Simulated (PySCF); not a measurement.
These 2 structures share the formula C7H7FO. Level of theory: PySCF 2.14.0, PBE0-D3(BJ)/def2-SVP geometry optimisation, gas phase. Energies are electronic, without zero-point or thermal terms, for one conformer each. No frequencies were run at this level. Point groups hold within 0.08 Å.

**Question.** Rank from lowest to highest electronic energy at this level (kcal/mol).
A. `[F:1][CH2:2][O:3][c:4]1[cH:5][cH:6][cH:7][cH:8][cH:9]1` with F1–C2–O3–C4 -77°, C2–O3–C4–C5 22° (PhOCH2F)
B. `[OH:1][CH2:2][c:3]1[cH:4][cH:5][c:6]([F:7])[cH:8][cH:9]1` with H–O1–C2–C3 59°, O1–C2–C3–C4 30°

**Answer.** B (0.0), A (0.7).

As drawn, the lower has an O–H bond, which the higher lacks. Neighbours under 2.5 kcal/mol apart (OCc1ccc(F)cc1 and FCOc1ccccc1) can change places with a better method, another conformer or zero-point energy.

| SMILES | E (Eh) | E rel (kcal/mol) | dipole (D) | point group | A, B, C (MHz) |
| --- | --- | --- | --- | --- | --- |
| OCc1ccc(F)cc1 | -445.20669 | 0.0 | 1.31 | C1 | 4705, 936.4, 795.7 |
| FCOc1ccccc1 | -445.20561 | 0.7 | 1.46 | C1 | 4108, 1070, 874.1 |

**Question.** How do the relative energies change in single points at CAM-B3LYP/pcSseg-1 (no added dispersion term) on the same geometries?

**Answer.** 
| SMILES | PBE0-D3(BJ)/def2-SVP (kcal/mol) | CAM-B3LYP/pcSseg-1 (kcal/mol) | shift |
| --- | --- | --- | --- |
| OCc1ccc(F)cc1 | 0.0 | 0.8 | +0.8 |
| FCOc1ccccc1 | 0.7 | 0.0 | -0.7 |

Each column counts from its own lowest isomer. FCOc1ccccc1 becomes the lowest; the largest shift is 0.8 kcal/mol.

Wall-clock times with 16 atoms in the input: CAM-B3LYP/pcSseg-1 NMR shielding (2 runs), 32 s each; PBE0-D3(BJ)/def2-SVP geometry optimisation (2 runs), 83 s to 2.9 min each. They ran on one thread of Arm Neoverse V1 (where recorded). This isn't a like-for-like benchmark. Some hosts were shared with other jobs, which can slow a run.
